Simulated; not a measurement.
CH₈B₂Si, SMILES `BB[SiH2]C`, relaxed with RKS PBE-D4/def2-SVP from a rough embedded geometry. The force threshold is 0.03 eV/Å; the program also tests the step.

Total charge 0; spin multiplicity 1.

Start:

```xyz
12

B    -1.027   -1.699    0.773
B    -1.367   -0.365   -0.071
Si    0.055    0.544   -0.968
C     1.445    1.082    0.302
H    -1.955   -2.300    1.347
H     0.036   -2.201    0.853
H    -2.434    0.071   -0.127
H    -0.399    1.742   -1.634
H     0.721   -0.371   -1.994
H     0.924    1.740    1.005
H     2.199    1.592   -0.264
H     1.803    0.165    0.778
```

How much energy does the relaxation release, and in how many steps? (Best estimate.)

The program gave: 1.42 eV, in 25 steps, 1 of them rejected.

Which bonds change most? (An estimate is asked.)

The program gave: B2–Si3 from 1.910 to 2.072 Å; Si3–H8 from 1.444 to 1.510 Å; Si3–C4 from 1.959 to 1.898 Å; B2–H7 from 1.154 to 1.209 Å.

Give the relaxed structure. (Estimate.)

The calculation gave: 
```xyz
12

B    -1.196   -1.775    0.461
B    -1.428   -0.217    0.635
Si    0.067    0.240   -0.724
C     1.405    1.282    0.127
H    -1.692   -2.416   -0.453
H    -0.309   -2.340    1.088
H    -1.994    0.714    1.160
H    -0.610    1.002   -1.839
H     0.708   -0.970   -1.359
H     0.979    2.221    0.531
H     2.208    1.539   -0.593
H     1.862    0.719    0.965
```
